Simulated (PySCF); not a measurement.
Computed shifts of a molecule C4H9FO, HF/pcSseg-1 (PySCF), GIAO, gas phase, equivalent atoms averaged, in ppm (number of nuclei): ¹³C: 84.9 (1), 72.3 (1), 57.6 (1), 21.0 (1). ¹⁹F: -168.3 (1). ¹H: 4.50 (1), 3.92 (1), 3.71 (3), 3.13 (1), 2.01 (3). References: ¹³C against TMS (σ = 192.6 ppm); ¹⁷O against H2O (σ = 333.0 ppm); ¹⁹F against CFCl3 (σ = 238.5 ppm); ¹H against TMS (σ = 31.99 ppm), references at their B3LYP-D3(BJ)/def2-TZVP geometries, non-relativistic. The structure is a stationary point at PBE-D3(BJ)/def2-SVP. Other conformers were not sampled.

Q: Which structure fits?
A) CC[C@@H](F)CO
B) C[C@H](O)[C@H](C)F
C) C[C@H](F)CCO
D) COC[C@H](C)F

A: D, COC[C@H](C)F
